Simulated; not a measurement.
Nb4+, configuration [Kr] 4d1. Method: Dirac Kohn-Sham, PBEsol, spin-unpolarised, spherical densities, point nucleus; open shells fill j = l - 1/2 first; computed with a radial shooting solver on a logarithmic mesh with Libxc functionals.

Normalised radial functions P(r) = r R(r) (large component), r in bohr:

r,3p3/2,3d5/2
0.004309,0.0141,0.0001
0.006584,0.0312,0.0004
0.009981,0.0663,0.0013
0.01513,0.1357,0.0043
0.02312,0.2661,0.0138
0.03505,0.4725,0.0411
0.05312,0.7322,0.1138
0.08118,0.9006,0.2887
0.1231,0.6633,0.6214
0.188,-0.2168,1.1051
0.285,-1.2894,1.4877
0.4321,-1.5994,1.4223
0.6603,-0.9314,0.8696
1.001,-0.2464,0.3034
1.517,-0.0231,0.0483
2.318,-0.0004,0.0023
3.514,0.0000,0.0000
5.37,0.0000,0.0000
8.141,0.0000,0.0000

3p3/2: eigenvalue -388.28 eV, 1 radial node at r = 0.173 bohr, <r> = 0.449 bohr, 90 % of the charge inside 0.680 bohr. 3d5/2: eigenvalue -241.90 eV, 0 radial nodes, <r> = 0.434 bohr, 90 % of the charge inside 0.696 bohr.

The run behind this took 0.17 s (wall time) on one thread of Arm Neoverse N1. The host was shared, so the time is rough.
